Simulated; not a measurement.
`C[N](C)[Hf]([F])([F])[F]` + `[CH3][K]` → `[CH3][Hf]([F])([F])[F]` + `C[N](C)[K]`  (redistribution)

Gas-phase electronic energies from the program, PBE0-D4/def2-TZVP geometries. CCSD(T)/CBS is the MP2 limit (def2-TZVPP, def2-QZVPP) plus CCSD(T) − MP2 in def2-TZVPP, frozen cores. DFT in def2-TZVPP. HSE06 is defined as in plane-wave codes. def2 core potentials past Kr. For Hf, K outer-core shells are correlated without core-valence functions, which leaves a few kJ/mol of doubt a bond. Scalar relativity is left out up to krypton. Each species was taken in one conformer, which may not be the lowest.

`C[N](C)[Hf]([F])([F])[F]`:

Z-matrix (Å, degrees):
```
Hf
F 1 1.912
N 1 2.009 2 107.5
F 1 1.912 2 114.8 3 119.6
C 1 3.053 2 128.1 3 12.6
C 1 3.057 2 87.0 3 -11.0
F 1 1.916 2 109.2 3 -117.7
H 5 1.098 1 122.2 2 -112.0
H 5 1.094 1 77.8 2 144.6
H 5 1.098 1 125.7 2 41.9
H 6 1.098 1 122.2 2 -127.5
H 6 1.094 1 78.0 2 -23.9
H 6 1.098 1 125.7 2 78.9
```

`[CH3][K]`:

Z-matrix (Å, degrees):
```
C
K 1 2.676
H 1 1.098 2 111.7
H 1 1.098 2 111.7 3 -120.0
H 1 1.098 2 111.7 3 120.0
```

`[CH3][Hf]([F])([F])[F]`:

Z-matrix (Å, degrees):
```
C
Hf 1 2.202
H 1 1.096 2 111.3
H 1 1.096 2 111.3 3 -120.0
H 1 1.096 2 111.3 3 120.0
F 2 1.902 1 106.2 3 179.7
F 2 1.902 1 106.2 3 -60.3
F 2 1.902 1 106.3 3 59.7
```

`C[N](C)[K]`:

Z-matrix (Å, degrees):
```
C
K 1 3.439
N 1 1.427 2 34.8
H 1 1.114 2 126.3 3 79.7
H 1 1.101 2 76.8 3 -179.9
H 1 1.114 2 126.4 3 -79.5
C 2 3.443 1 39.4 3 -0.0
H 7 1.114 2 126.3 1 -79.5
H 7 1.101 2 77.0 1 179.9
H 7 1.114 2 126.4 1 79.4
```

Task: Is it downhill or uphill in electronic energy at CCSD(T)/CBS, and by how much? (An estimate is asked.)

Result: The calculation gave: Uphill: ΔE = +31.6 kJ/mol.

Task: What do these levels give: PBE-D4, PBE0-D4, HSE06-D4, B2PLYP, HF/def2-QZVPP, HF/CBS(def2)? (An estimate is asked.)

Result: Computed: PBE-D4 36.2, PBE0-D4 32.6, HSE06-D4 32.9, B2PLYP 37.8, HF/def2-QZVPP 29.6, HF/CBS(def2) 29.2 kJ/mol.

Largest T1 diagnostic among the species: 0.017.

From PBE to PBE0 (25 % exact exchange), in def2-TZVPP and without D4, ΔE moves by −3.5 kJ/mol. The D4 term adds +3.0 kJ/mol with B3LYP and +1.9 kJ/mol with PBE0; it sums over pairs of atoms, weighted by their polarisabilities, and B3LYP, whose exchange is more repulsive, gets the larger term. At CCSD(T), def2-SVP lies +9.8 kJ/mol from the extrapolated value and def2-TZVPP +8.6 kJ/mol.

B3LYP here is the variant with VWN-RPA as its local correlation; programs differ in this.

Wall times of runs on species here (5 to 13 atoms): PBE0-D4/def2-TZVPP single point (4 runs), 1.2 to 3.8 s each on 2 to 4 threads, plus one NVIDIA H100 GPU for one of the runs; CCSD(T)/def2-SVP single point (4 runs), 0.5 to 6.5 s each on 2 to 4 threads, plus one NVIDIA H100 GPU for one of the runs; PBE0-D4/def2-TZVP relaxation (4 runs), 7.5 to 29 s each on 2 to 4 threads, plus one NVIDIA H100 GPU for one of the runs; PBE0-D4/def2-TZVP vibrational analysis (4 runs), 14 s to 3.4 min each on 2 to 4 threads, plus one NVIDIA H100 GPU for one of the runs. They ran on AMD EPYC 7R13 or Arm Neoverse V2 (where recorded). Some hosts and some GPUs were shared with other jobs. The program was a development build.
